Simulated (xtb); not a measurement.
Si(H)(F)(OMe)(NH2) (CH₆FNOSi), SMILES CO[SiH](N)F. All values are semi-empirical tight-binding results from xtb (GFN2-xTB unless named), good for trends rather than for accurate numbers. Geometry: GFN2-xTB. The structure was generated by enumeration, and PubChem lists no compound with its InChIKey, so it may never have been made. Other conformers were not sampled.

Estimate the properties. (An estimate is asked for; the answer gives what the named calculation found.)


- orbital gap: 6.99 eV
- dipole moment: 1.17 D
- zero-point energy: 48.6 kcal/mol
- G − E(el) at 298.15 K (modified RRHO): 28.4 kcal/mol
- static polarisability (D4 model): 61.3 bohr³
- solvation energy, GFN2-xTB/ALPB(water): -3.3 kcal/mol
- solvation energy, GFN2-xTB/ALPB(hexane): -2.6 kcal/mol
